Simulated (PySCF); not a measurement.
Gas-phase reaction: GeCl2 + 2 H2O = GeHCl + HCl + H2O2

Computed with PySCF (xtb for GFN2) and rigid-rotor harmonic-oscillator thermochemistry at 1 bar. S°(298 K) at PBE0/def2-TZVP differs from the NASA 1993 table for H2O2 (-8 J/mol/K); whether the harmonic model or the table's entry is off was not settled. † marks an energy on the PBE0/def2-TZVP geometry and frequencies; other levels use their own. MP2 and CCSD(T) freeze the core. All species are closed-shell singlets. B3LYP is the form with VWN-RPA correlation. Ge: all electrons, no relativistic terms. No R ln 2 is added for the mirror-image form of H2O2. GeHCl: computed as isolated molecules; such fragments, hydroxides, amides, oligomers or adducts are transient or little studied in the gas. MP2 isn't extrapolated to the basis-set limit; its ΔH°(298 K) is 452.7 kJ in def2-SVP and 488.8 kJ in def2-TZVPP. CCSD(T) isn't extrapolated to the basis-set limit; its ΔH°(298 K) is 426.3 kJ in def2-SVP and 458.6 kJ in def2-TZVPP. The harmonic model lacks anharmonicity and excited electronic states, which grow with temperature; levels with a mode under 35 cm⁻¹ are left out. Internal rotation in H2O2 is treated as a harmonic vibration of one conformer, which makes the entropy rough. Warning, point group unlike the PBE0 one: H2O2 (GFN2-xTB).

```tsv
level	ΔE electronic, kJ	ΔH°(298 K), kJ	ΔS°(298 K), J/K	ΔG°(800 K), kJ
B3LYP/def2-TZVP†	462	447	5	444
CCSD(T)/def2-TZVPP†	473	459	5	455
GFN2-xTB	414	396	7	390
HF/def2-TZVP†	478	464	5	460
M06-2X/def2-TZVP†	480	466	5	463
MP2/def2-TZVPP†	503	489	5	485
ωB97X-V/def2-TZVP†	458	444	5	440
```
ΔH° is lowest at GFN2-xTB and highest at MP2/def2-TZVPP†. No reference value is set beside these.
